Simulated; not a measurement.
Ho2+, configuration [Xe] 4f11. Method: scalar-relativistic Kohn-Sham, PBE, spin-unpolarised, spherical densities, finite nucleus; Fermi nuclear charge, rms radius 5.2022 fm; computed with a radial shooting solver on a logarithmic mesh with Libxc functionals.

Normalised radial functions P(r) = r R(r), r in bohr:

r,4p
0.0008564,0.0024
0.001133,0.0038
0.001499,0.0061
0.001984,0.0098
0.002625,0.0158
0.003473,0.0254
0.004595,0.0405
0.00608,0.0641
0.008045,0.1002
0.01056,0.1519
0.01397,0.2271
0.01849,0.3267
0.02446,0.4450
0.03236,0.5594
0.04282,0.6217
0.05666,0.5576
0.07497,0.2934
0.09919,-0.1737
0.1302,-0.6725
0.1723,-0.9077
0.2279,-0.5436
0.3016,0.3728
0.399,1.2847
0.528,1.5631
0.6986,1.1551
0.9243,0.5537
1.223,0.1686
1.605,0.0320
2.124,0.0030
2.81,0.0001
3.718,0.0000
4.92,0.0000

4p: eigenvalue -317.09 eV, 2 radial nodes at r = 0.0903, 0.272 bohr, <r> = 0.550 bohr, 90 % of the charge inside 0.800 bohr.

Timing: the run behind this took 0.14 s of wall time on one thread (processor not recorded).
